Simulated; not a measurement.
Reaction (formal exchange of groups at the Si–C bond): `C=C(F)[SiH](O)F` + `CN[SiH2]F` → `O[SiH](F)N[SiH2]F` + `C=C(C)F`

Computed with an electronic-structure code on PBE0-D4/def2-TZVP structures; ΔE is electronic, products minus reactants. CCSD(T)/CBS adds triple-zeta CCSD(T) − MP2 to the extrapolated MP2 energy (def2 sets, frozen cores). DFT in def2-TZVPP. B3LYP here is the variant with VWN-RPA as its local correlation; programs differ in this. HSE06 is defined as in plane-wave codes. One conformer a species, not always the lowest.

| level | ΔE (kcal/mol) | difference from CCSD(T)/CBS |
| --- | --- | --- |
| LDA (SPW92) | -33.8 | 1.2 |
| PBE-D4 | -31.9 | 3.1 |
| revPBE-D4 | -31.2 | 3.8 |
| BLYP-D4 | -31.5 | 3.5 |
| r2SCAN-D4 | -35.1 | -0.1 |
| B97M-V | -36.0 | -1.0 |
| PBE0-D4 | -33.8 | 1.2 |
| B3LYP-D4 | -33.2 | 1.8 |
| r2SCANh-D4 | -35.5 | -0.5 |
| r2SCAN0-D4 | -36.0 | -1.0 |
| HSE06-D4 | -33.8 | 1.2 |
| BHLYP-D4 | -35.2 | -0.2 |
| CAM-B3LYP-D4 | -34.2 | 0.8 |
| ωB97X-V | -33.7 | 1.3 |
| ωB97M-V | -34.4 | 0.6 |
| B2PLYP | -34.3 | 0.7 |
| PBE-QIDH | -35.6 | -0.6 |
| PBE | -31.9 | 3.1 |
| revPBE | -31.3 | 3.7 |
| BLYP | -31.5 | 3.5 |
| r2SCAN | -35.1 | -0.1 |
| PBE0 | -33.8 | 1.2 |
| B3LYP | -33.2 | 1.8 |
| r2SCANh | -35.5 | -0.5 |
| HSE06 | -33.8 | 1.2 |
| CAM-B3LYP | -34.2 | 0.8 |
| LC-ωPBE | -34.2 | 0.8 |
| RPA@PBE/def2-TZVPP | -33.0 | 2.0 |
| HF/def2-SVP | -34.0 | 1.0 |
| MP2/def2-SVP | -33.8 | 1.2 |
| CCSD/def2-SVP | -32.7 | 2.3 |
| CCSD(T)/def2-SVP | -32.3 | 2.7 |
| HF/def2-TZVPP | -36.2 | -1.2 |
| MP2/def2-TZVPP | -36.0 | -1.0 |
| CCSD/def2-TZVPP | -35.1 | -0.1 |
| CCSD(T)/def2-TZVPP | -34.8 | 0.2 |
| HF/def2-QZVPP | -36.4 | -1.4 |
| MP2/def2-QZVPP | -36.2 | -1.2 |
| SCS-MP2/def2-QZVPP | -35.3 | -0.3 |
| HF/CBS(def2) | -36.5 | -1.5 |
| CCSD(T)/CBS | -35.0 | 0 |

Largest T1 diagnostic among the species: 0.012.

Leaving LDA and LC-ωPBE aside and taking each functional with its dispersion term where it has one, the values spread over 4.8 kcal/mol, from r2SCAN0-D4 to revPBE-D4. LDA lies −1.9 kcal/mol from PBE without D4. From PBE to PBE0 (25 % exact exchange), in def2-TZVPP and without D4, ΔE moves by −1.9 kcal/mol. At CCSD(T), def2-SVP lies +2.7 kcal/mol from the extrapolated value and def2-TZVPP +0.2 kcal/mol.

CCSD(T)/CBS has its own doubt, a few kJ/mol and more with outer-core shells, so smaller differences from it don't rank the levels.

Wall-clock times of runs on species here (9 to 11 atoms): PBE-D4/def2-TZVPP single point (4 runs), 1.3 to 3.2 s each on 2 to 4 threads, plus one NVIDIA H100 GPU for one of the runs; CAM-B3LYP-D4/def2-TZVPP single point (4 runs), 1.6 to 5.5 s each on 2 to 4 threads, plus one NVIDIA H100 GPU for one of the runs; wB97X-V/def2-TZVPP single point (4 runs), 3.6 to 13 s each on 2 to 4 threads, plus one NVIDIA H100 GPU for one of the runs; PBE0-D4/def2-TZVP vibrational analysis (3 runs), 53 s to 3.2 min each on 2 to 4 threads. They ran on AMD EPYC 7R13 or Arm Neoverse V1. The hosts and some GPUs were shared, so the times are rough. The program was a development build.
